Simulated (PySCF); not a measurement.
Vertical ionisation energy: calculation against experiment

Energies: ωB97X-D3(BJ)/ma-def2-TZVP (PySCF, density fitting, integration grid level 2) on PBE0-D3(BJ)/def2-SVP structures.

| molecule | computed / eV | measured / eV | difference |
| --- | --- | --- | --- |
| `c1ccnnc1` (C4H4N2) | 9.17 | 9.31 | -0.14 |
| 1-pyrroline, `C1=NCCC1` (C4H7N) | 9.75 | 9.71 | 0.04 |
| 1-butene, `C=CCC` (C4H8) | 9.71 | 9.77 | -0.06 |
| chlorotrifluoroethylene, `FC(F)=C(F)Cl` (C2ClF3) | 9.96 | 10.26 | -0.30 |
| cyclohexane, `C1CCCCC1` (C6H12) | 10.65 | 10.30 | 0.35 |
| `C[SiH](C)C` (C3H10Si) | 11.19 | 10.80 | 0.39 |
| trichlorosilane, `Cl[SiH](Cl)Cl` (Cl3HSi) | 12.05 | 11.94 | 0.11 |

Measured values: NIST Chemistry WebBook, evaluated or the median of agreeing entries (photoelectron band maxima). Mean signed difference 0.06 eV, mean absolute 0.20 eV, over these rows.

**Question.** What do calculation and experiment give for chlorine molecule, `ClCl` (Cl2)?

**Answer.** Computed 11.77 eV, measured 11.54 eV.

Cost: 8 timed runs behind this (inputs of 2 to 18 atoms) took 15 s to 56 min of wall time each (median 9.1 min), on one thread of various Arm Neoverse and Intel Xeon processors. The hosts were shared with other jobs.
